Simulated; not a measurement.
Correlation energies from several functionals, in hartree. Species: Rg [Rn] 5f14 6d10 7s1; Rb4+ [Ar] 3d10 4s2 4p3; Sr+ [Kr] 5s1; Ca [Ar] 4s2. Calculated with a radial shooting solver on a logarithmic mesh with Libxc functionals: non-relativistic Kohn-Sham, PBE, spin-polarised, spherical densities, point nucleus. Every spin shell is full or empty, so the densities are truly spherical. Functionals are evaluated on that one density, not self-consistently.

| functional | Rg | Rb4+ | Sr+ | Ca |
|---|---|---|---|---|
| PW92 | -12.087 | -3.1305 | -3.4029 | -1.5764 |
| Wigner | -6.0209 | -1.7029 | -1.9392 | -1.0191 |
| PBE | -7.3495 | -1.6466 | -1.8254 | -0.77391 |
| PBEsol | -8.1628 | -1.8860 | -2.0856 | -0.90015 |
| PW91 | -7.8488 | -1.7962 | -1.9817 | -0.84681 |
| OP (B88) | -6.1180 | -1.5782 | -1.7459 | -0.79641 |
| TPSS | -7.3429 | -1.6499 | -1.8270 | -0.77939 |
| SCAN | -7.4014 | -1.6505 | -1.8265 | -0.77301 |
| B95 | -9.1889 | -2.0137 | -2.2082 | -0.91181 |
| Tao-Mo | -7.2214 | -1.5760 | -1.7465 | -0.71722 |

Run times: 4 timed runs behind this needed 0.13 to 0.3 s of wall time each, on one thread (processor not recorded).
